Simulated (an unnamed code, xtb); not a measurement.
One start, two levels: TaO2Cl, start shape: trigonal planar.

```xyz
4

Ta    -0.1290     0.0786    -0.0169
O     -0.2433     1.6727    -1.4801
O     -1.8538    -0.3951     1.2062
Cl     2.2262    -1.3561     0.2906
```
Charge 0, spin multiplicity 1.

With GFN2-xTB (xtb) the first stationary point (first-order saddle, 114i cm⁻¹; C2v, trigonal planar, probably held by the symmetry of the start) lies 72.1 kcal/mol below the start; after following the imaginary mode down by a further 5.14 kcal/mol, the intended bonds are there, in a shape that is pyramidal, angles summing to 322°; point group Cs.

Q: What does PBE-D3(BJ)/def2-TZVP with def2 ECPs, restricted as run in the unnamed code give from the same start?

A: The same connectivity: the first stationary point (first-order saddle, 135i cm⁻¹; C2v, trigonal planar, probably held by the symmetry of the start) lies 129.7 kcal/mol below the start; after following the imaginary mode down by a further 8.30 kcal/mol, the intended bonds are there, in a shape that is pyramidal, angles summing to 322°; point group Cs.
Bond lengths (Å): Ta1–O2 1.745, Ta1–O3 1.745, Ta1–Cl4 2.319; angles (°): O2–Ta1–O3 105.4, O2–Ta1–Cl4 108.3, O3–Ta1–Cl4 108.3. Spin–orbit coupling is left out, which matters for heavy atoms. Bonds are judged by distance (1.2 times the sum of covalent radii, 1.32 for bridging hydrogen, 1.5 where pieces are held stiffly; atoms across a flat four-ring of two O, N, S or halogen bridges, and doubly bridged s-block atoms, are not joined).
